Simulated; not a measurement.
Species: Cf86+. Configuration: [Ne] 3s2.

Method: Dirac Kohn-Sham, PBE, spin-unpolarised, spherical densities, finite nucleus; Fermi nuclear charge, rms radius 5.84 fm (estimated from 0.836 A^(1/3) + 0.57 fm); computed with a radial shooting solver on a logarithmic mesh with Libxc functionals.

Energy parts (eV):
total: -602991.56
kinetic: 821632.48
electron-nucleus: -1456800.28
Hartree: 38172.68
exchange-correlation: -5996.44

Orbitals (lengths in bohr, moments of r in powers of bohr):
orbital  occ.  eigenvalue (eV)      <r^2>  small-component weight
1s1/2       2        -144217.8  0.0002178                1.48e-01
2s1/2       2        -34481.51   0.003098                3.60e-02
2p1/2       2        -33784.64   0.002091                3.61e-02
2p3/2       4        -28370.38   0.003182                3.00e-02
3s1/2       2        -14050.18    0.01782                1.44e-02
3p1/2       0        -13803.19    0.01557                1.43e-02
3p3/2       0        -12297.89    0.01997                1.26e-02
4s1/2       0        -7504.926    0.06151                7.60e-03

The highest occupied level is 3s1/2 at -14050.2 eV. The density falls to 0.001 e/bohr^3 at r = 0.38 bohr. Summed over all electrons, <r^2> = 0.05918 bohr^2, which gives a Langevin (diamagnetic) susceptibility term of -0.0469 x 10^-6 cm^3/mol. For comparison, the ionisation energy in NIST's Atomic Spectra Database is 14080 eV (theoretical). In exact Kohn-Sham theory the highest level is minus the ionisation energy, but local and semilocal functionals leave it too shallow, through self-interaction and a potential that decays too fast; potentials with the right tail come closer. The electron density at the nucleus is 1.018e+07 e/bohr^3.

Cost: the run behind this took 0.04 s (wall time) on one thread (processor not recorded).
